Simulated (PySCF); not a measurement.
## Diatomics of At with group 15

PBE0 with double-zeta basis sets in PySCF, for the lowest determinant that a PBE0 search found; no spin–orbit coupling. De refers to high-spin ground-configuration atoms. A positive dipole means M(−)At(+).

```
 M     basis  state (unpaired electrons)  Re (Å)  ωe (cm⁻¹)  De (eV)  μ (D)
 N  def2-SVP              triplet (π ↑↑)   2.116        553     1.59   1.92
 P  def2-SVP              triplet (π ↑↑)   2.498        339     2.19   0.38
As  def2-SVP              triplet (π ↑↑)   2.597        229     2.16  -0.22
Sb  def2-SVP              triplet (π ↑↑)   2.793        181     2.13  -1.19
Bi  def2-SVP              triplet (π ↑↑)   2.881        148     2.08  -2.07
```

The shortest bond is that of AtN (2.116 Å), the longest that of BiAt (2.881 Å).

Down a group the atoms grow and get heavier, so bonds lengthen and wavenumbers fall; this series shows no clear exception.

These are scalar-relativistic numbers at best; spin–orbit coupling would shift them, the dissociation energy most. States were picked by a PBE0 search and need not be the measured ground states.
